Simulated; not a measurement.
Calculated with an electronic-structure code (gas phase, PBE0-D4/def2-TZVP geometries, no zero-point term in ΔE). CBS: MP2 limit from def2 TZ/QZ plus the TZ coupled-cluster correction, frozen cores. This one scheme is used for every species. DFT in def2-TZVPP. B3LYP here is the variant with VWN-RPA as its local correlation; programs differ in this. Each species was taken in one conformer, which may not be the lowest.

Consider the formal hydrolysis of a B–Si bond: `C=C[SiH2]BN` + H₂O → `NBO` + `C=C[SiH3]`.

```json
{"level": "B3LYP-D4", "ΔE (kJ/mol)": "-137.8", "difference from CCSD(T)/CBS": "-7.1"}
{"level": "ωB97X-V", "ΔE (kJ/mol)": "-136.8", "difference from CCSD(T)/CBS": "-6.1"}
{"level": "r2SCAN", "ΔE (kJ/mol)": "-138.4", "difference from CCSD(T)/CBS": "-7.7"}
{"level": "PBE0", "ΔE (kJ/mol)": "-131.8", "difference from CCSD(T)/CBS": "-1.1"}
{"level": "HF/def2-TZVPP", "ΔE (kJ/mol)": "-161.3", "difference from CCSD(T)/CBS": "-30.6"}
{"level": "MP2/def2-TZVPP", "ΔE (kJ/mol)": "-137.9", "difference from CCSD(T)/CBS": "-7.2"}
{"level": "CCSD/def2-TZVPP", "ΔE (kJ/mol)": "-137.5", "difference from CCSD(T)/CBS": "-6.8"}
{"level": "CCSD(T)/def2-TZVPP", "ΔE (kJ/mol)": "-134.0", "difference from CCSD(T)/CBS": "-3.3"}
{"level": "MP2/def2-QZVPP", "ΔE (kJ/mol)": "-136.1", "difference from CCSD(T)/CBS": "-5.4"}
{"level": "CCSD/CBS(def2)", "ΔE (kJ/mol)": "-134.2", "difference from CCSD(T)/CBS": "-3.5"}
{"level": "CCSD(T)/CBS", "ΔE (kJ/mol)": "-130.7", "difference from CCSD(T)/CBS": "0"}
```

Largest T1 diagnostic among the species: 0.013.

The D4 term adds +5.9 kJ/mol with B3LYP and +3.6 kJ/mol with PBE0; it sums over pairs of atoms, weighted by their polarisabilities, and B3LYP, whose exchange is more repulsive, gets the larger term. From PBE to PBE0 (25 % exact exchange), in def2-TZVPP and without D4, ΔE moves by −4.7 kJ/mol. In def2-TZVPP, CCSD(T) changes the Hartree–Fock value by +27.3 kJ/mol (the triples alone add +3.5 kJ/mol) and MP2 changes it by +23.4 kJ/mol.

CCSD(T)/CBS has its own doubt, a few kJ/mol and more with outer-core shells, so smaller differences from it don't rank the levels.

Wall-clock times of runs on species here (3 to 13 atoms): PBE0-D4/def2-TZVPP single point (4 runs), 0.2 to 2.4 s each on 2 to 4 threads; B3LYP-D4/def2-TZVPP single point (4 runs), 0.25 to 3.9 s each on 2 to 4 threads; wB97X-V/def2-TZVPP single point (4 runs), 0.5 to 7 s each on 2 to 4 threads; PBE0-D4/def2-TZVP relaxation (4 runs), 0.8 to 20 s each on 2 to 4 threads; CCSD(T)/def2-TZVPP single point (4 runs), 0.3 s to 2.3 min each on 2 to 4 threads; PBE0-D4/def2-TZVP vibrational analysis (3 runs), 0.8 to 65 s each on 2 threads. The processor was Arm Neoverse V2 (where recorded). Some hosts were shared, and the program was a development build.
